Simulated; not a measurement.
Consider the substitution at a C–B bond: `CB(C)Cl` + `[MgH][SH]` → `C[S][MgH]` + `CBCl`.

Gas-phase electronic energies from the program, PBE0-D4/def2-TZVP geometries. CBS: MP2 limit from def2 TZ/QZ plus the TZ coupled-cluster correction, frozen cores. Functionals use def2-TZVPP. B3LYP here is the variant with VWN-RPA as its local correlation; programs differ in this. For Mg outer-core shells are correlated without core-valence functions, which leaves a few kJ/mol of doubt a bond.

`CB(C)Cl`:

```xyz
10

C    -0.131   -0.560    1.266
B     0.459   -0.214   -0.133
C    -0.234    0.729   -1.161
Cl    2.013   -0.936   -0.583
H    -1.221   -0.486    1.291
H     0.244    0.198    1.969
H     0.185   -1.529    1.653
H     0.457    1.227   -1.842
H    -0.891    0.102   -1.780
H    -0.881    1.468   -0.681
```

`[MgH][SH]`:

Cartesian coordinates in Å:
```
Mg 0.247 0.177 -0.753
S -0.779 -1.072 0.877
H 1.000 1.086 -1.968
H -0.468 -0.191 1.844
```

`C[S][MgH]`:

```xyz
7

C     0.151   -0.169   -1.176
S     0.637    1.150   -0.008
Mg   -0.186    0.419    2.005
H    -0.931   -0.279   -1.240
H     0.601   -1.128   -0.918
H     0.520    0.124   -2.159
H    -0.793   -0.118    3.495
```

`CBCl`:

```xyz
7

C    -0.355    0.616    0.115
B     0.392   -0.732   -0.029
Cl    1.151   -1.208   -1.533
H    -0.342    1.246   -0.775
H     0.063    1.177    0.960
H    -1.396    0.417    0.396
H     0.486   -1.516    0.867
```

| level | ΔE (kJ/mol) | difference from CCSD(T)/CBS |
| --- | --- | --- |
| LDA (SPW92) | 93.5 | 7.8 |
| PBE-D4 | 84.2 | -1.5 |
| r2SCAN-D4 | 90.0 | 4.3 |
| B97M-V | 94.6 | 8.9 |
| ωB97X-V | 85.6 | -0.1 |
| B2PLYP | 83.9 | -1.8 |
| B3LYP | 82.3 | -3.4 |
| r2SCANh | 89.8 | 4.1 |
| MP2/def2-SVP | 92.5 | 6.8 |
| SCS-MP2/def2-TZVPP | 83.1 | -2.6 |
| CCSD(T)/CBS | 85.7 | 0 |

Largest T1 diagnostic among the species: 0.011.

In def2-TZVPP, CCSD(T) changes the Hartree–Fock value by +4.3 kJ/mol (the triples alone add −0.7 kJ/mol) and MP2 changes it by +4.7 kJ/mol. At CCSD(T), def2-SVP lies +4.7 kJ/mol from the extrapolated value and def2-TZVPP +1.2 kJ/mol. From BLYP to BHLYP (50 % exact exchange), in def2-TZVPP and without D4, ΔE moves by +6.0 kJ/mol.

CCSD(T)/CBS has its own doubt, a few kJ/mol and more with outer-core shells, so smaller differences from it don't rank the levels.

Wall times of runs on species here (4 to 10 atoms): CCSD(T)/def2-SVP single point (4 runs), 0.35 to 1.9 s each; PBE0-D4/def2-TZVPP single point (4 runs), 0.7 to 1.9 s each; r2SCAN-D4/def2-TZVPP single point (4 runs), 1.3 to 3.5 s each; B97M-V/def2-TZVPP single point (4 runs), 2 to 7 s each; PBE0-D4/def2-TZVP relaxation (4 runs), 3.2 to 58 s each; PBE0-D4/def2-TZVP vibrational analysis (4 runs), 12 to 86 s each. They ran on 2 to 4 threads of AMD EPYC 7R13 or Arm Neoverse V1 (where recorded). Some hosts were shared, so the times are rough. The program was a development build.
